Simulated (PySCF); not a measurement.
CH3S (SMILES [CH2]S), doublet, geometry from GFN2-xTB; CCSD/6-31G* run with PySCF.

A correct input:

PySCF was given this input:
```python
from pyscf import gto, scf, cc

mol = gto.M(
    atom='''
C 
S  1 1.710783
H  2 1.335220 1 97.335150
H  1 1.070826 2 115.320245 3 179.611765
H  1 1.070237 4 120.173931 2 154.559035
''',
    basis='6-31g*',
    spin=1,
    verbose=3,
)

mf = scf.UHF(mol)
mf.kernel()

mycc = cc.CCSD(mf)
mycc.kernel()
print('E(CCSD) = %.10f' % mycc.e_tot)
```

It converges to -437.33775 Eh.

Edit:
```diff
     spin=1,
+    max_memory=4,
 )
```

Problem. What does the program do after this edit?

Solution. max_memory was typed in GB, but PySCF reads MB. The program accepts it and gives the same energy as the correct input, -437.33775 Eh, so here the slip does no harm.

Edit:
```diff
 mf = scf.UHF(mol)
+mf.max_cycle = 2
 mf.kernel()
```

Problem. What does the program do after this edit?

Solution. The correlated step ran on an unconverged SCF. The run doesn't converge: `SCF not converged.`.

Edit:
```diff
 mf = scf.UHF(mol)
+mf.max_cycle = 4
 mf.kernel()
```

Problem. What does the program do after this edit?

Solution. max_cycle is too small for the SCF. The run doesn't converge: `SCF not converged.`.

Edit:
```diff
-mf = scf.UHF(mol)
+mf = scf.RHF(mol)
 mf.kernel()
```

Problem. What happens when this is run?

Solution. A restricted method was typed for an open shell. The run ends without an error and gives nearly the same energy, 76.3 µEh from the correct input's -437.33775 Eh.
